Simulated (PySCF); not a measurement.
C3H12GaN, charge -1, sextet, at the geometry of the source list (a state made from the parent by changing its charge; the spin is typed, not shown lowest) (in this run its highest filled SCF level lies above zero, so its values depend strongly on the basis, on diffuse functions most of all); DF-B3LYP/6-31G** (PySCF).

The PySCF input:
```python
from pyscf import gto, scf, dft

mol = gto.Mole()
mol.atom = '''
    Ga   -0.28290000    0.13530000    0.23250000
    C     0.05570000    2.12290000   -0.08770000
    H     0.91000000    2.30420000   -0.74560000
    H     0.25980000    2.65030000    0.84830000
    H    -0.80720000    2.61490000   -0.54500000
    C     0.40490000   -0.70470000    1.96040000
    H     0.92140000    0.02460000    2.59360000
    H     1.10090000   -1.53050000    1.78490000
    H    -0.41880000   -1.11050000    2.55620000
    C    -1.85070000   -0.75650000   -0.72350000
    H    -2.60780000   -0.02440000   -1.01830000
    H    -2.35230000   -1.48810000   -0.08350000
    H    -1.54990000   -1.28340000   -1.63300000
    N     1.36130000   -0.64680000   -1.12510000
    H     1.46940000   -1.65140000   -1.01160000
    H     2.24800000   -0.20080000   -0.90400000
    H     1.13830000   -0.45510000   -2.09850000
'''
mol.basis = '6-31g**'
mol.charge = -1
mol.spin = 5
mol.verbose = 4
mol.build()

mf = dft.UKS(mol)
mf.xc = 'b3lyp'
mf = mf.density_fit(auxbasis='def2-universal-jkfit')
mf.kernel()
mf.analyze()
```

Question: Predict the main parts of the log of this PySCF run.

Answer: 
```
PySCF version 2.14.0

[INPUT] verbose = 4
[INPUT] num. atoms = 17
[INPUT] num. electrons = 69
[INPUT] charge = -1
[INPUT] spin (= nelec alpha-beta = 2S) = 5
[INPUT] symmetry False subgroup None
[INPUT] Mole.unit = angstrom
[INPUT] Symbol           X                Y                Z      unit          X                Y                Z       unit  Magmom
[...]
nuclear repulsion = 384.756239499578
number of shells = 72
number of NR pGTOs = 287
number of NR cGTOs = 148
basis = 6-31g**
ecp = {}

******** <class 'pyscf.df.df_jk.DFUKS'> ********
method = DFUKS
initial guess = minao
damping factor = 0
level_shift factor = 0
DIIS = <class 'pyscf.scf.diis.CDIIS'>
diis_start_cycle = 1
diis_space = 8
diis_damp = 0
SCF conv_tol = 1e-09
SCF conv_tol_grad = None
SCF max_cycles = 50
direct_scf = False
number electrons alpha = 37  beta = 32
XC library pyscf.dft.libxc version 7.1.2
    S. Lehtola, C. Steigemann, M. J. T. Oliveira, and M. A. L. Marques,  SoftwareX 7, 1–5 (2018)
XC functionals = b3lyp
    P. J. Stephens, F. J. Devlin, C. F. Chabalowski, and M. J. Frisch,  J. Phys. Chem. 98, 11623 (1994)
radial grids:
    Treutler-Ahlrichs [JCP 102, 346 (1995); DOI:10.1063/1.469408] (M4) radial grids

becke partition: Becke, JCP 88, 2547 (1988); DOI:10.1063/1.454033
pruning grids: <function nwchem_prune>
grids dens level: 3
symmetrized grids: False
atomic radii adjust function: <function treutler_atomic_radii_adjust>
small_rho_cutoff = 0
Set gradient conv threshold to 3.16228e-05
tot grids = 194856
******** <class 'pyscf.df.df.DF'> ********
auxbasis = def2-universal-jkfit
init E= -2100.20122611616

cycle= 1 E= -2100.32156128971  delta_E= -0.12  |g|= 0.527  |ddm|= 5.42

cycle= 2 E= -2100.26434869076  delta_E= 0.0572  |g|= 0.701  |ddm|= 2.27

cycle= 3 E= -2100.4264752198  delta_E= -0.162  |g|= 0.0482  |ddm|= 0.936

cycle= 4 E= -2100.42711335977  delta_E= -0.000638  |g|= 0.0399  |ddm|= 0.277

cycle= 5 E= -2100.42795578584  delta_E= -0.000842  |g|= 0.00583  |ddm|= 0.118

cycle= 6 E= -2100.4279715068  delta_E= -1.57e-05  |g|= 0.00505  |ddm|= 0.0586

cycle= 7 E= -2100.42799187642  delta_E= -2.04e-05  |g|= 0.00158  |ddm|= 0.0288

cycle= 8 E= -2100.42799619648  delta_E= -4.32e-06  |g|= 0.000474  |ddm|= 0.0284

cycle= 9 E= -2100.42799797199  delta_E= -1.78e-06  |g|= 0.000372  |ddm|= 0.023

cycle= 10 E= -2100.4279994837  delta_E= -1.51e-06  |g|= 0.000331  |ddm|= 0.0209

cycle= 11 E= -2100.42800081513  delta_E= -1.33e-06  |g|= 0.000286  |ddm|= 0.0191

cycle= 12 E= -2100.42800281712  delta_E= -2e-06  |g|= 0.000276  |ddm|= 0.0299

cycle= 13 E= -2100.42800709037  delta_E= -4.27e-06  |g|= 0.000255  |ddm|= 0.0678

cycle= 14 E= -2100.42801781318  delta_E= -1.07e-05  |g|= 0.000232  |ddm|= 0.216

cycle= 15 E= -2100.42801718685  delta_E= 6.26e-07  |g|= 0.000178  |ddm|= 0.0166

cycle= 16 E= -2100.42802264411  delta_E= -5.46e-06  |g|= 0.000299  |ddm|= 0.184

cycle= 17 E= -2100.42802214884  delta_E= 4.95e-07  |g|= 0.00015  |ddm|= 0.0281

cycle= 18 E= -2100.42802403074  delta_E= -1.88e-06  |g|= 9.3e-05  |ddm|= 0.137

cycle= 19 E= -2100.42802411378  delta_E= -8.3e-08  |g|= 8.77e-05  |ddm|= 0.0402

cycle= 20 E= -2100.42802411094  delta_E= 2.84e-09  |g|= 2.3e-05  |ddm|= 0.018

cycle= 21 E= -2100.42802412265  delta_E= -1.17e-08  |g|= 9.26e-06  |ddm|= 0.0113

cycle= 22 E= -2100.42802412269  delta_E= -3.59e-11  |g|= 6.99e-06  |ddm|= 0.00022

Extra cycle  E= -2100.42802412274  delta_E= -5.59e-11  |g|= 5.17e-06  |ddm|= 0.000104
converged SCF energy = -2100.42802412274  <S^2> = 8.759945  2S+1 = 6.0033141
**** SCF Summaries ****
Total Energy =                       -2100.428024122744773
Nuclear Repulsion Energy =             384.756239499577930
One-electron Energy =                -3693.906344172555691
Two-electron Energy =                 1208.722080550233159
Two-electron Coulomb Energy =         1311.535652735622079
DFT Exchange-Correlation Energy =     -102.813572185388949
**** MO energy ****
                             alpha | beta                alpha | beta
[...]
[...]
spin_pop of  9 C 2py       0.10959
spin_pop of  9 C 2pz       0.12046
spin_pop of  9 C 3px       0.00128
spin_pop of  9 C 3py       0.00163
spin_pop of  9 C 3pz       0.00133
spin_pop of  9 C 3dxy      0.00041
spin_pop of  9 C 3dyz      0.00023
spin_pop of  9 C 3dz^2     0.00010
spin_pop of  9 C 3dxz      0.00031
spin_pop of  9 C 3dx2-y2    0.00010
spin_pop of  10 H 1s        0.00866
spin_pop of  10 H 2s        0.00706
spin_pop of  10 H 2px      -0.00002
spin_pop of  10 H 2py       0.00025
spin_pop of  10 H 2pz       0.00001
spin_pop of  11 H 1s        0.01345
spin_pop of  11 H 2s        0.00680
spin_pop of  11 H 2px       0.00002
spin_pop of  11 H 2py      -0.00002
spin_pop of  11 H 2pz       0.00021
spin_pop of  12 H 1s        0.03126
spin_pop of  12 H 2s        0.00931
spin_pop of  12 H 2px       0.00020
spin_pop of  12 H 2py      -0.00001
spin_pop of  12 H 2pz      -0.00005
spin_pop of  13 N 1s        0.00000
spin_pop of  13 N 2s        0.16485
spin_pop of  13 N 3s        0.02015
spin_pop of  13 N 2px      -0.00750
spin_pop of  13 N 2py       0.00516
spin_pop of  13 N 2pz       0.00289
spin_pop of  13 N 3px       0.00298
spin_pop of  13 N 3py       0.00107
spin_pop of  13 N 3pz       0.00232
spin_pop of  13 N 3dxy      0.00007
spin_pop of  13 N 3dyz      0.00003
spin_pop of  13 N 3dz^2     0.00058
spin_pop of  13 N 3dxz      0.00006
spin_pop of  13 N 3dx2-y2    0.00015
spin_pop of  14 H 1s        0.07276
spin_pop of  14 H 2s        0.02631
spin_pop of  14 H 2px       0.00010
spin_pop of  14 H 2py      -0.00000
spin_pop of  14 H 2pz       0.00006
spin_pop of  15 H 1s        0.07447
spin_pop of  15 H 2s        0.02137
spin_pop of  15 H 2px      -0.00003
spin_pop of  15 H 2py       0.00001
spin_pop of  15 H 2pz       0.00002
spin_pop of  16 H 1s        0.07348
spin_pop of  16 H 2s        0.02685
spin_pop of  16 H 2px       0.00012
spin_pop of  16 H 2py       0.00004
spin_pop of  16 H 2pz      -0.00002
 ** Mulliken Spin Density (per atom)  **
spin density of  0 Ga =      1.99725
spin density of  1 C =      0.74251
spin density of  2 H =      0.05968
spin density of  3 H =      0.04028
spin density of  4 H =      0.03065
spin density of  5 C =      0.76290
spin density of  6 H =      0.05325
spin density of  7 H =      0.06366
spin density of  8 H =      0.03068
spin density of  9 C =      0.65365
spin density of  10 H =      0.01596
spin density of  11 H =      0.02047
spin density of  12 H =      0.04071
spin density of  13 N =      0.19281
spin density of  14 H =      0.09923
spin density of  15 H =      0.09584
spin density of  16 H =      0.10047
 ** Mulliken pop alpha/beta on meta-lowdin orthogonal AOs **
 ** Mulliken pop       alpha | beta **
In total            37.00000 | 32.00000
 ** Mulliken atomic charges   ( Nelec_alpha | Nelec_beta ) **
charge of  0Ga =     -0.75070  (    16.87398     14.87673 )
charge of  1C =     -0.37241  (     3.55746      2.81495 )
charge of  2H =      0.09025  (     0.48471      0.42504 )
charge of  3H =      0.09967  (     0.47031      0.43003 )
charge of  4H =      0.11986  (     0.45540      0.42475 )
charge of  5C =     -0.39123  (     3.57706      2.81416 )
charge of  6H =      0.08871  (     0.48227      0.42902 )
charge of  7H =      0.08997  (     0.48684      0.42319 )
charge of  8H =      0.11556  (     0.45756      0.42688 )
charge of  9C =     -0.30588  (     3.47976      2.82611 )
charge of  10H =      0.13011  (     0.44293      0.42696 )
charge of  11H =      0.12464  (     0.44791      0.42745 )
charge of  12H =      0.10494  (     0.46788      0.42717 )
charge of  13N =     -0.55775  (     3.87528      3.68247 )
charge of  14H =      0.13889  (     0.48017      0.38094 )
charge of  15H =      0.13602  (     0.47991      0.38407 )
charge of  16H =      0.13936  (     0.48056      0.38009 )

WARN: System has nonzero charge -1; the dipole moment is origin-dependent.
Location of origin: [0. 0. 0.]

Dipole moment(X, Y, Z, Debye):  2.35820, -0.86811, -1.36914
```
